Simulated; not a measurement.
Consider the cleavage of the Si–Si bond: `C[Si](F)([SiH3])S` + `CCSS` → `CCSS[SiH3]` + `C[SiH](F)S`.

Program: an electronic-structure code. Geometries: PBE0-D4/def2-TZVP. ΔE: electronic, gas phase. CCSD(T)/CBS adds triple-zeta CCSD(T) − MP2 to the extrapolated MP2 energy (def2 sets, frozen cores). Functionals use def2-TZVPP. B3LYP here is the variant with VWN-RPA as its local correlation; programs differ in this. Each species was taken in one conformer, which may not be the lowest.

`C[Si](F)([SiH3])S`:

Z-matrix (Å, degrees):
```
C
Si 1 1.856
H 1 1.092 2 110.7
H 1 1.093 2 110.3 3 120.1
H 1 1.093 2 110.5 3 -120.3
F 2 1.608 1 108.2 3 -177.2
Si 2 2.341 1 115.4 3 -56.9
S 2 2.133 1 106.4 3 64.5
H 7 1.488 2 109.3 1 171.7
H 7 1.488 2 111.7 1 -67.6
H 7 1.487 2 109.1 1 52.9
H 8 1.344 2 94.9 1 -170.9
```

`CCSS`:

Z-matrix (Å, degrees):
```
C
C 1 1.511
H 1 1.093 2 110.5
H 1 1.092 2 111.1 3 120.4
H 1 1.092 2 110.6 3 -119.2
S 2 1.813 1 114.4 3 -178.3
H 2 1.095 1 111.4 3 -62.0
H 2 1.092 1 111.8 3 58.3
S 6 2.037 2 103.4 1 -68.0
H 9 1.348 6 99.6 2 89.2
```

`CCSS[SiH3]`:

```xyz
13

C     0.007    2.156    0.408
C    -0.182    1.127   -0.683
S     1.218   -0.001   -0.893
S     1.220   -1.046    0.884
Si   -0.047   -2.632    0.205
H    -0.867    2.811    0.468
H     0.889    2.771    0.219
H     0.130    1.671    1.379
H    -0.268    1.599   -1.668
H    -1.084    0.531   -0.528
H    -0.266   -3.537    1.365
H    -1.349   -2.080   -0.251
H     0.598   -3.370   -0.906
```

`C[SiH](F)S`:

Z-matrix (Å, degrees):
```
C
Si 1 1.851
H 1 1.092 2 110.4
H 1 1.093 2 110.9 3 120.2
H 1 1.093 2 110.3 3 -120.1
F 2 1.602 1 107.5 3 177.3
S 2 2.125 1 112.7 3 -60.4
H 2 1.481 1 113.7 3 58.6
H 7 1.344 2 94.5 1 -44.6
```

Is it downhill or uphill in electronic energy at CCSD(T)/CBS, and by how much? (Estimate.)

Computed: Downhill: ΔE = -0.65 eV.

What do these levels give: PBE-D4, B3LYP-D4, PBE, r2SCAN, B3LYP, HF/def2-TZVPP, SCS-MP2/def2-TZVPP, HF/def2-QZVPP, SCS-MP2/def2-QZVPP, HF/CBS(def2), MP2/CBS(def2), CCSD/CBS(def2)? (Estimate.)

The calculation gave: PBE-D4 -0.50, B3LYP-D4 -0.59, PBE -0.49, r2SCAN -0.58, B3LYP -0.58, HF/def2-TZVPP -0.69, SCS-MP2/def2-TZVPP -0.71, HF/def2-QZVPP -0.70, SCS-MP2/def2-QZVPP -0.73, HF/CBS(def2) -0.70, MP2/CBS(def2) -0.75, CCSD/CBS(def2) -0.64 eV.

Largest T1 diagnostic among the species: 0.012.

From PBE to PBE0 (25 % exact exchange), in def2-TZVPP and without D4, ΔE moves by −0.05 eV.

Wall times of runs on species here (9 to 13 atoms): PBE-D4/def2-TZVPP single point (4 runs), 2 to 12 s each; PBE0-D4/def2-TZVPP single point (4 runs), 2.6 to 12 s each; B3LYP-D4/def2-TZVPP single point (4 runs), 3.7 to 19 s each; PBE0-D4/def2-TZVP relaxation (4 runs), 19 to 96 s each; CCSD(T)/def2-TZVPP single point (4 runs), 37 s to 7 min each; PBE0-D4/def2-TZVP vibrational analysis (3 runs), 81 s to 9.5 min each. They ran on 2 to 4 threads of various Arm Neoverse and Intel Xeon processors (where recorded). Some hosts were shared with other jobs. The program was a development build.
